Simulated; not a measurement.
Tl12+, configuration [Xe] 4f13 5d2 (not the ground configuration).

Calculated with a radial shooting solver on a logarithmic mesh with Libxc functionals: scalar-relativistic Kohn-Sham, PBEsol, spin-polarised, spherical densities, finite nucleus; open shells are filled with parallel spins first (spin-orbit coupling, left out, can overturn this in heavy ions); Fermi nuclear charge, rms radius 5.4759 fm.

Energy parts (eV):
total: -549353.61
kinetic: 618492.05
electron-nucleus: -1353547.11
Hartree: 195597.96
exchange-correlation: -9896.51

Orbitals (lengths in bohr, moments of r in powers of bohr; r(90%) holds 90 % of the orbital's charge):
[
 {"orbital": "1s up", "occ.": "1", "eigenvalue (eV)": "-85791.93", "r(90%)": "0.0299"},
 {"orbital": "1s down", "occ.": "1", "eigenvalue (eV)": "-85791.93", "r(90%)": "0.0299"},
 {"orbital": "2s up", "occ.": "1", "eigenvalue (eV)": "-15476.63", "r(90%)": "0.107"},
 {"orbital": "2s down", "occ.": "1", "eigenvalue (eV)": "-15476.27", "r(90%)": "0.107"},
 {"orbital": "2p up", "occ.": "3", "eigenvalue (eV)": "-13352.13", "r(90%)": "0.102"},
 {"orbital": "2p down", "occ.": "3", "eigenvalue (eV)": "-13351.83", "r(90%)": "0.102"},
 {"orbital": "3s up", "occ.": "1", "eigenvalue (eV)": "-3878.180", "r(90%)": "0.261"},
 {"orbital": "3s down", "occ.": "1", "eigenvalue (eV)": "-3877.178", "r(90%)": "0.260"},
 {"orbital": "3p up", "occ.": "3", "eigenvalue (eV)": "-3266.360", "r(90%)": "0.268"},
 {"orbital": "3p down", "occ.": "3", "eigenvalue (eV)": "-3265.329", "r(90%)": "0.268"},
 {"orbital": "3d up", "occ.": "5", "eigenvalue (eV)": "-2631.038", "r(90%)": "0.252"},
 {"orbital": "3d down", "occ.": "5", "eigenvalue (eV)": "-2630.122", "r(90%)": "0.252"},
 {"orbital": "4s up", "occ.": "1", "eigenvalue (eV)": "-1047.807", "r(90%)": "0.559"},
 {"orbital": "4s down", "occ.": "1", "eigenvalue (eV)": "-1046.121", "r(90%)": "0.559"},
 {"orbital": "4p up", "occ.": "3", "eigenvalue (eV)": "-846.1315", "r(90%)": "0.601"},
 {"orbital": "4p down", "occ.": "3", "eigenvalue (eV)": "-844.5166", "r(90%)": "0.602"},
 {"orbital": "4d up", "occ.": "5", "eigenvalue (eV)": "-609.6800", "r(90%)": "0.648"},
 {"orbital": "4d down", "occ.": "5", "eigenvalue (eV)": "-608.0456", "r(90%)": "0.648"},
 {"orbital": "4f up", "occ.": "7", "eigenvalue (eV)": "-348.0206", "r(90%)": "0.716"},
 {"orbital": "5s up", "occ.": "1", "eigenvalue (eV)": "-346.8823", "r(90%)": "1.17"},
 {"orbital": "4f down", "occ.": "6", "eigenvalue (eV)": "-346.2442", "r(90%)": "0.715"},
 {"orbital": "5s down", "occ.": "1", "eigenvalue (eV)": "-344.3990", "r(90%)": "1.17"},
 {"orbital": "5p up", "occ.": "3", "eigenvalue (eV)": "-285.9438", "r(90%)": "1.30"},
 {"orbital": "5p down", "occ.": "3", "eigenvalue (eV)": "-283.2240", "r(90%)": "1.30"},
 {"orbital": "5d up", "occ.": "2", "eigenvalue (eV)": "-212.0412", "r(90%)": "1.52"},
 {"orbital": "5d down", "occ.": "0", "eigenvalue (eV)": "-209.1888", "r(90%)": "1.53"}
]

The highest occupied level is 5d up at -212.04 eV. The density falls to 0.001 e/bohr^3 at r = 2.20 bohr. The spin density at the nucleus is -23.00 e/bohr^3 (1s -0.42, 2s -4.35, 3s -11.61, 4s 8.30, 5s -14.91).

Timing: the calculation behind this needed 0.22 s (wall time) on one thread (processor not recorded).
